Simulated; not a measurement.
Species: Si29H35(CH3)1 nanodot, groups spread as far apart as possible, charge 0, multiplicity 1, gas phase. Level: PBE0-D3(BJ)/def2-SVP // PBE-D3(BJ)/def2-SVP.  1 Ha = 27.2114 eV.

| state (all at the geometry of the parent) | total energy (Ha) |
|---|---|
| parent, N electrons | -8450.67793 |
| N − 1 electrons | -8450.38381 |
| N + 1 electrons | -8450.71131 |

Q: Work out the vertical ionisation energy, the vertical electron affinity, and from them the chemical potential μ = −(IE + EA)/2, the hardness η = IE − EA and the electrophilicity μ²/(2η).

A: IE = E(N − 1) − E(N) = 0.29412 Ha = 8.00 eV. EA = E(N) − E(N + 1) = 0.03338 Ha = 0.91 eV. Both are measured against an electron at rest far away. Fundamental gap IE − EA = 7.09 eV. The basis has no diffuse functions, which puts the anion too high, so the affinity is too small and the gap too large. μ = −(8.00 + 0.91)/2 = -4.46 eV. η = 7.09 eV. μ²/(2η) = 1.40 eV.
